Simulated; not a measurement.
Species: Ga+. Configuration: [Ar] 3d9 4s2 5s1 (not the ground configuration). Method: scalar-relativistic Kohn-Sham, LDA (Slater exchange, VWN5 correlation), spin-polarised, spherical densities, finite nucleus; open shells are filled with parallel spins first; Fermi nuclear charge, rms radius 3.9973 fm; computed with a radial shooting solver on a logarithmic mesh with Libxc functionals.

Radial electron density D(r) = 4 pi r^2 rho(r):

```
   r/bohr * D(r) (the largest magnitude, 43.9, reaches the edge; | marks zero)
 0.002905 |  *
 0.003355 |  *
 0.003906 |   *
 0.004511 |     *
  0.00521 |      *
 0.006017 |        *
 0.007004 |          *
 0.008089 |             *
 0.009342 |                *
  0.01088 |                    *
  0.01256 |                        *
  0.01451 |                            *
  0.01675 |                                 *
   0.0195 |                                     *
  0.02252 |                                         *
  0.02601 |                                            *
  0.03004 |                                              *
  0.03497 |                                               *
  0.04039 |                                              *
  0.04664 |                                           *
  0.05387 |                                         *
  0.06271 |                                      *
  0.07242 |                                     *
  0.08364 |                                      *
  0.09737 |                                          *
   0.1125 |                                               *
   0.1299 |                                                    *
     0.15 |                                                      *
   0.1746 |                                                    *
   0.2017 |                                               *
   0.2329 |                                       *
    0.269 |                               *
   0.3131 |                          *
   0.3616 |                          *
   0.4176 |                            *
   0.4862 |                               *
   0.5615 |                                *
   0.6484 |                             *
   0.7488 |                        *
   0.8718 |                 *
    1.007 |           *
    1.163 |       *
    1.343 |    *
    1.563 |  *
    1.805 | *
    2.085 | *
    2.408 |*
    2.803 |*
    3.237 *
    3.739 *
    4.353 *
    5.027 *
    5.805 *
    6.705 *
    7.805 *
    9.014 *
    10.41 *
    12.02 *
```

D(r) has 4 maxima, at r = 0.0341, 0.154, 0.539, 4.46 bohr, and minima at 0.0724, 0.342, 3.83 bohr, inside which lie 2.10, 10.93, 29.15 electrons.

Time and hardware: the run behind this took 0.23 s (wall time) on one thread (processor not recorded).
